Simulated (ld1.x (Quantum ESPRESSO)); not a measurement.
Building the PAW potential for Cu (Z = 29) (LDA (PZ), scalar-relativistic).

The input file (ld1.x (Quantum ESPRESSO) 7.5):

```
&input
   title='Cu', zed=29., rel=1, dft='PZ', iswitch=3,
   config='[Ar] 3d9 4s2 4p0',
   nld=3, rlderiv=1.80, eminld=-11.0, emaxld=5.0, deld=0.04
 /
 &inputp
   pseudotype=3, lpaw=.true., tm=.true., lloc=-1, rcloc=1.40,
   nlcc=.true., rcore=0.85,
   which_augfun='PSQ', rmatch_augfun=1.10,
   file_pseudopw='Cu.UPF', file_wfcaegen='ae.wfc', file_wfcncgen='nc.wfc', file_beta='beta', file_chi='chi', file_wfcusgen='us.wfc'
 /
6
3S  1  0   2.00   0.00  1.15  1.25  0.0
4S  2  0   2.00   0.00  1.15  1.25  0.0
3P  2  1   6.00   0.00  1.05  1.05  0.0
4P  3  1   0.00   0.00  1.05  1.05  0.0
3D  3  2   9.00   0.00  1.40  1.65  0.0
3D  3  2   0.00   0.50  1.40  1.65  0.0
 &test
   configts(1)='3s2 3p6 3d9 4s2 4p0'
 /
```

Command:

```bash
ld1.x < Cu.in > Cu.out
```

Resulting log (shortened: banner, matrices, multipoles, cross overlaps and the repeated all-electron block are left out):

```
[... start of the log left out ...]

     s(1S/1S) =  1.000000  <r> =   0.0522  <r2> =    0.0037  r(max) =   0.0341
     s(2S/2S) =  1.000000  <r> =   0.2357  <r2> =    0.0655  r(max) =   0.1960
     s(2P/2P) =  1.000000  <r> =   0.2067  <r2> =    0.0524  r(max) =   0.1585
     s(3S/3S) =  1.000000  <r> =   0.7106  <r2> =    0.5840  r(max) =   0.6112
     s(3P/3P) =  1.000000  <r> =   0.7452  <r2> =    0.6570  r(max) =   0.6189
     s(3D/3D) =  1.000000  <r> =   0.9586  <r2> =    1.2501  r(max) =   0.5961
     s(4S/4S) =  1.000000  <r> =   2.7034  <r2> =    8.5631  r(max) =   2.1334
     s(4P/4P) =  1.000000  <r> =   4.1756  <r2> =   21.2800  r(max) =   3.0655

     ------------------------ End of All-electron run ------------------------

     --------------------- Generating PAW atomic setup --------------------

      Generating local potential from pseudized AE potential:
      Matching radius rcloc =   1.4000

      Local pseudo, rcloc= 1.395 Estimated cut-off energy=    12.76 Ry

      Computing core charge for nlcc:

       r > 0.86 : true rho core
       r < 0.86 : rho core = a sin(br)/r    a=   0.03  b=   3.42

      Integrated core pseudo-charge :   0.01
      Wfc-us  3S rcutus= 1.262  Estimated cut-off energy=    34.50 Ry
      Wfc-us  4S rcutus= 1.262  Estimated cut-off energy=    71.03 Ry
      Wfc-us  3D rcutus= 1.661  Estimated cut-off energy=    42.59 Ry
      Wfc-us  3D rcutus= 1.661  Estimated cut-off energy=    74.39 Ry

 %%%%%%%%%%%%%%%%%%%%%%%%%%%%%%%%%%%%%%%%%%%%%%%%%%%%%%%%%%%%%%%%%%%%%%%%%%%%%%
     Error in routine invmat (3):
     error in DGETRF
 %%%%%%%%%%%%%%%%%%%%%%%%%%%%%%%%%%%%%%%%%%%%%%%%%%%%%%%%%%%%%%%%%%%%%%%%%%%%%%

     stopping ...
```

The run stopped because a PAW channel has rcut = rcutus, so it is not pseudised and its block of the matrix B = ⟨φ|χ⟩ is zero.

The run took about 0.06 s on one core of a shared server CPU.
